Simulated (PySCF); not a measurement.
# Diatomics of H with the sixth-period p block

CCSD(T) with double-zeta basis sets in PySCF, for the lowest determinant that a PBE0 search found; no spin–orbit coupling. De refers to high-spin ground-configuration atoms.

| M | basis | reference, frozen orbitals | state (unpaired electrons) | Re (Å) | ωe (cm⁻¹) | De (eV) |
| --- | --- | --- | --- | --- | --- | --- |
| Tl | def2-SVP | RHF, 4 | singlet (closed shell) | 1.905 | 1366 | 2.37 |
| Pb | def2-SVP | UHF, 4 | doublet (π ↑) | 1.856 | 1573 | 2.23 |
| Bi | cc-pVDZ-PP/cc-pVDZ | UHF, 4 | triplet (π ↑↑) | 1.804 | 1761 | 2.09 |
| At | def2-SVP | RHF, 4 | singlet (closed shell) | 1.704 | 2134 | 2.87 |

The shortest bond is that of HAt (1.704 Å), the longest that of TlH (1.905 Å).

The rows differ in basis set, which adds steps of its own.

The state changes along the series, so neighbouring rows are not always alike in their bonding.

Correlated steps freeze 4 core orbitals. Correlated levels converge slowly with the basis: in double zeta they bind strong bonds too weakly, by up to about 1 eV, and carry superposition errors of some tenths. These are scalar-relativistic numbers at best; spin–orbit coupling would shift them, the dissociation energy most. Where the molecule has an RHF reference, its open-shell atoms are computed with UHF. States were picked by a PBE0 search and need not be the measured ground states.
